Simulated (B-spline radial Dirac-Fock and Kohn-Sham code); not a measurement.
## Core and valence levels of Bh

System: neutral bohrium, [Rn] 5f14 6d6 7s1 (an excited configuration); nuclear rms radius 5.9733 fm (A = 270).

These are calculated numbers from a B-spline atomic structure program; the model is ΔSCF Dirac-Fock with Breit, self-energy and vacuum polarisation, finite nucleus, configuration average. The model has no electron correlation. Energies are counted from the vacuum level. Subshells whose hole state is unreliable or did not converge are left out.

All terms are in eV, carry their sign (relaxation lowers the binding energy) and add up to the binding energy; ⟨r⟩ is the mean radius of the orbital in the initial state.

| subshell | −ε (Koopmans) | relaxation | Gaunt | retardation | QED | binding energy | ⟨r⟩ (bohr) |
| --- | --- | --- | --- | --- | --- | --- | --- |
| K | 170239.3 | -126.04 | -917.11 | 89.05 | -444.96 | 168840.2 | 0.011 |
| L1 | 34052.8 | -76.38 | -122.70 | 10.28 | -82.00 | 33782.0 | 0.044 |
| L2 | 33021.8 | -83.77 | -203.26 | 15.95 | -13.98 | 32736.8 | 0.035 |
| L3 | 24625.0 | -73.45 | -115.52 | 30.21 | -12.05 | 24454.2 | 0.047 |
| M1 | 9100.5 | -45.81 | -26.25 | 2.40 | -18.85 | 9012.0 | 0.116 |
| M2 | 8619.5 | -47.96 | -42.33 | 2.56 | -3.77 | 8528.0 | 0.108 |
| M3 | 6595.3 | -42.29 | -23.42 | 6.46 | -3.51 | 6532.6 | 0.130 |
| M4 | 5859.5 | -46.71 | -18.28 | 1.93 | 1.10 | 5797.5 | 0.111 |
| M5 | 5496.3 | -45.03 | -12.99 | 2.09 | 0.28 | 5440.6 | 0.117 |
| N1 | 2577.6 | -24.64 | -6.65 | 0.62 | -5.28 | 2541.6 | 0.249 |
| N2 | 2347.8 | -25.04 | -10.76 | 0.60 | -0.93 | 2311.7 | 0.245 |
| N3 | 1776.2 | -22.03 | -5.30 | 1.66 | -0.92 | 1749.6 | 0.285 |
| N4 | 1419.4 | -22.67 | -3.40 | 0.29 | 0.33 | 1393.9 | 0.277 |
| N5 | 1322.2 | -21.86 | -2.06 | 0.35 | 0.12 | 1298.8 | 0.289 |
| N6 | 853.2 | -23.37 | -0.36 | -0.12 | 0.36 | 829.7 | 0.269 |
| N7 | 825.5 | -22.94 | 0.26 | -0.11 | 0.27 | 803.0 | 0.274 |
| O1 | 651.3 | -12.48 | -1.66 | 0.14 | -1.48 | 635.8 | 0.501 |
| O2 | 550.4 | -12.17 | -2.65 | 0.12 | -0.23 | 535.4 | 0.512 |
| O3 | 394.9 | -10.34 | -1.12 | 0.41 | -0.22 | 383.6 | 0.593 |
| O4 | 246.1 | -9.63 | -0.51 | 0.04 | 0.10 | 236.1 | 0.637 |
| O5 | 222.9 | -9.13 | -0.20 | 0.05 | 0.05 | 213.7 | 0.664 |
| O6 | 49.01 | -7.33 | 0.18 | -0.05 | 0.07 | 41.89 | 0.817 |
| O7 | 44.67 | -7.08 | 0.27 | -0.05 | 0.06 | 37.88 | 0.839 |
| P2 | 76.06 | -4.22 | -0.45 | 0.01 | -0.04 | 71.36 | 1.159 |
| P3 | 46.05 | -2.96 | -0.13 | 0.06 | -0.03 | 42.99 | 1.414 |
| P4,5 | 7.30 | -1.30 | 0.01 | 0.00 | 0.01 | 6.01 | 2.326 |
| Q1 | 9.17 | -0.51 | -0.02 | 0.00 | -0.04 | 8.60 | 3.041 |

For the deepest level, K (1s), the Breit terms make up -0.490 % of the binding energy, QED -0.264 % and orbital relaxation -0.075 %.

Spin-orbit splittings: 2p 8282.6 eV, 3p 1995.5 eV, 3d 356.9 eV, 4p 562.0 eV, 4d 95.17 eV, 4f 26.71 eV, 5p 151.8 eV, 5d 22.41 eV.
